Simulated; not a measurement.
Consider the redistribution: `C=C[SiH2][SiH3]` + `N#C[SiH2]Cl` → `N#C[SiH3]` + `C=C[SiH2][SiH2]Cl`.

Isolated molecules relaxed with PBE0-D4/def2-TZVP; ΔE leaves out vibrations. CCSD(T)/CBS is the MP2 limit (def2-TZVPP, def2-QZVPP) plus CCSD(T) − MP2 in def2-TZVPP, frozen cores. This one scheme is used for every species. DFT in def2-TZVPP. B3LYP here is the variant with VWN-RPA as its local correlation; programs differ in this. One conformer a species, not always the lowest.

`C=C[SiH2][SiH3]`:

Z-matrix (Å, degrees):
```
Si
C 1 1.862
Si 1 2.343 2 110.6
H 1 1.491 2 110.5 3 119.9
H 1 1.489 2 108.8 3 -120.8
C 2 1.330 1 123.5 3 113.6
H 2 1.089 1 118.3 3 -64.9
H 3 1.488 1 110.4 2 -62.0
H 3 1.489 1 111.0 2 177.5
H 3 1.489 1 110.1 2 57.5
H 6 1.086 2 121.8 1 1.5
H 6 1.086 2 122.1 1 -178.7
```

`N#C[SiH2]Cl`:

```xyz
6

N     0.575    2.220    0.856
C     0.275    1.179    0.466
Si   -0.236   -0.484   -0.149
Cl    1.354   -1.332   -1.093
H    -1.345   -0.289   -1.101
H    -0.623   -1.295    1.021
```

`N#C[SiH3]`:

Cartesian coordinates in Å:
```
N 0.079 -1.506 1.885
C 0.042 -0.787 0.987
Si -0.019 0.365 -0.457
H -1.268 1.151 -0.347
H -0.008 -0.460 -1.685
H 1.174 1.236 -0.383
```

`C=C[SiH2][SiH2]Cl`:

```xyz
12

C     1.130    1.765    1.068
C     0.551    1.240   -0.008
Si    0.654   -0.564   -0.445
Si   -1.484   -1.514   -0.343
Cl   -2.724   -0.403   -1.573
H     1.038    2.819    1.315
H     1.726    1.164    1.749
H    -0.036    1.892   -0.653
H     1.168   -0.760   -1.829
H     1.556   -1.258    0.517
H    -2.056   -1.461    1.026
H    -1.522   -2.920   -0.823
```

| level | ΔE (kJ/mol) |
| --- | --- |
| B3LYP-D4 | -5.9 |
| ωB97M-V | -4.8 |
| B2PLYP | -4.0 |
| MP2/def2-SVP | -1.2 |

(1) What does CCSD(T)/CBS give? (An estimate is asked.)

Largest T1 diagnostic among the species: 0.013.

Results:

(1) The calculation gave: -4.8 kJ/mol. The listed levels differ from it by -1.1, 0.0, 0.8, 3.6 kJ/mol.

At CCSD(T), def2-SVP lies +3.3 kJ/mol from the extrapolated value and def2-TZVPP +1.5 kJ/mol. Leaving LDA and LC-ωPBE aside and taking each functional with its dispersion term where it has one, the values, not all of them listed here, spread over 5.5 kJ/mol, from BHLYP-D4 to B97M-V.

CCSD(T)/CBS has its own doubt, a few kJ/mol and more with outer-core shells, so smaller differences from it don't rank the levels.

Wall times of runs on species here (6 to 12 atoms): LC-wPBE/def2-TZVPP single point, 0.75 s on 4 threads; BHLYP-D4/def2-TZVPP single point (4 runs), 0.7 to 4.4 s each on 2 to 4 threads; B3LYP-D4/def2-TZVPP single point (4 runs), 0.95 to 7 s each on 2 to 4 threads; PBE0-D4/def2-TZVP relaxation (4 runs), 4.7 to 55 s each on 2 to 4 threads; CCSD(T)/def2-TZVPP single point (4 runs), 4.8 s to 3.5 min each on 2 to 4 threads; PBE0-D4/def2-TZVP vibrational analysis (4 runs), 17 s to 3.5 min each on 2 to 4 threads. They ran on Arm Neoverse V1 or Arm Neoverse V2 (where recorded). Some hosts were shared with other jobs. The program was a development build.
